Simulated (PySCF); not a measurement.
C₅H₉F₂O₂ (doublet state).
Geometry (GFN2-xTB, Å), atoms numbered from 1 in this order:
```
atom  x, y, z in Å
C1    -1.2472   -1.3993    1.6805
C2    -0.8585   -0.5832    0.5229
C3     0.6750   -0.3616    0.4639
O4     1.0416    0.0211   -0.8405
C5     2.4332    0.1672   -0.9996
O6    -1.5496    0.6643    0.6086
C7    -1.6627    1.3585   -0.5416
F8    -2.6825    0.8745   -1.3110
F9    -2.0034    2.6204   -0.2397
H10   -0.8626   -2.3928    1.7832
H11   -1.9105   -0.9905    2.4128
H12   -1.1308   -1.0861   -0.4236
H13    1.1829   -1.2965    0.7411
H14    0.9475    0.4164    1.1911
H15    2.5963    0.4529   -2.0365
H16    2.8285    0.9450   -0.3360
H17    2.9535   -0.7750   -0.7910
H18   -0.7596    1.3710   -1.1763
```

The hyperfine couplings belong to this conformer and change with its torsions.

As a line formula: `O([C@H]([CH2])COC)C(F)F` [radical].

The calculation used PySCF 2.14.0, UKS B3LYP, pcH-1 on C F H O, non-relativistic, mean-field spin-orbit, GIAO. Isolated species at its GFN2-xTB geometry (one conformer only). The geometry wasn't refined by DFT: couplings that depend on bond lengths, twists or pyramidal angles can differ widely from those at the functional's own minimum. No stability test was run, so a lower SCF solution isn't excluded.

Q: Where do the isotropic ENDOR lines of F8, H12, H10/H11, H14, H13 and H15/H16/H17 fall at 3367.1 mT, to first order?

A: ν± = |νn ± a/2|, one line for each electron-spin manifold; νn = |g_N| × 7.62259 MHz/T × B.

```tsv
nuclei	isotope	g_N	νn (MHz)	a_iso (MHz)	lower line (MHz)	upper line (MHz)
F8	19F	5.2577	134.95	1.57	134.16	135.73
H12	1H	5.5857	143.36	122.09	82.32	204.41
H10/H11	1H	5.5857	143.36	-65.00	110.86	175.86
H14	1H	5.5857	143.36	-3.18	141.77	144.95
H13	1H	5.5857	143.36	-2.13	142.30	144.43
H15/H16/H17	1H	5.5857	143.36	0.74	142.99	143.73
```

Q: Which pairs are centred on the nuclear Larmor frequency, and which on half the coupling?

A: Centred on νn, since |a| < 2νn: F8, H12, H10/H11, H14, H13 and H15/H16/H17. No pair has |a| > 2νn.

Nuclei that the bonding pattern makes equivalent are averaged, as if the motion that swaps them (rotation, inversion, ring flip) were fast.

The Mulliken spin populations are largest on C1 (+1.08) and C2 (-0.08). No atom but C1 exceeds +0.15. The angles at C1 add up to 360.0°, so it is planar; its axial dipolar tensor and the negative couplings of its protons fit spin in a p orbital normal to that plane.

Hardware: one thread, Arm Neoverse V2 (aarch64), shared host with 96 logical CPUs at a one-minute load of 88. Cost: 2.0 min wall (with the writing of density and orbital grids), 1.1 GiB resident at most.
